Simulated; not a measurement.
Consider the substitution at a C–O bond: `COCC[SiH3]` + `N=C(O)Cl` → `COC(=N)Cl` + `OCC[SiH3]`.

Computed with an electronic-structure code on PBE0-D4/def2-TZVP structures; ΔE is electronic, products minus reactants. CCSD(T)/CBS adds triple-zeta CCSD(T) − MP2 to the extrapolated MP2 energy (def2 sets, frozen cores). DFT in def2-TZVPP. HSE06 is defined as in plane-wave codes. Each species was taken in one conformer, which may not be the lowest.

**Question.** Is it downhill or uphill in electronic energy at CCSD(T)/CBS, and by how much? (An estimate is asked.)

**Answer.** Computed: Uphill: ΔE = +21.8 kJ/mol.

**Question.** What do these levels give: revPBE-D4, BLYP-D4, r2SCAN-D4, r2SCANh-D4, HSE06-D4, BHLYP-D4, PBE, BLYP, BHLYP, HF/def2-TZVPP, CCSD/def2-TZVPP, MP2/CBS(def2)? (An estimate is asked.)

**Answer.** The program gave: revPBE-D4 25.9, BLYP-D4 25.1, r2SCAN-D4 26.7, r2SCANh-D4 26.4, HSE06-D4 25.7, BHLYP-D4 24.4, PBE 26.5, BLYP 26.1, BHLYP 25.0, HF/def2-TZVPP 25.4, CCSD/def2-TZVPP 23.1, MP2/CBS(def2) 21.9 kJ/mol.

**Question.** What do rigid-rotor, harmonic-oscillator terms from PBE0-D4/def2-TZVP frequencies (298.15 K, 1 bar) make of the CCSD(T)/CBS value? (Best estimate.)

**Answer.** Computed: ΔZPE = -0.7 kJ/mol, ΔH = +21.5 kJ/mol, ΔS = 0 J/(mol·K), ΔG = +21.5 kJ/mol.

Largest T1 diagnostic among the species: 0.013.

Leaving LDA and LC-ωPBE aside and taking each functional with its dispersion term where it has one, the values, not all of them listed here, spread over 3.2 kJ/mol, from ωB97X-V to B97M-V. At CCSD(T), def2-SVP lies +8.8 kJ/mol from the extrapolated value and def2-TZVPP +1.0 kJ/mol.

Wall-clock times of runs on species here (6 to 15 atoms): BLYP-D4/def2-TZVPP single point (4 runs), 1.4 to 4 s each; PBE0-D4/def2-TZVPP single point (4 runs), 2 to 6.5 s each; wB97X-V/def2-TZVPP single point (4 runs), 5.5 to 14 s each; CCSD(T)/def2-TZVPP single point (4 runs), 30 s to 14 min each. They ran on 2 to 4 threads of Arm Neoverse V1 or Arm Neoverse V2. The hosts were shared with other jobs. The program was a development build.
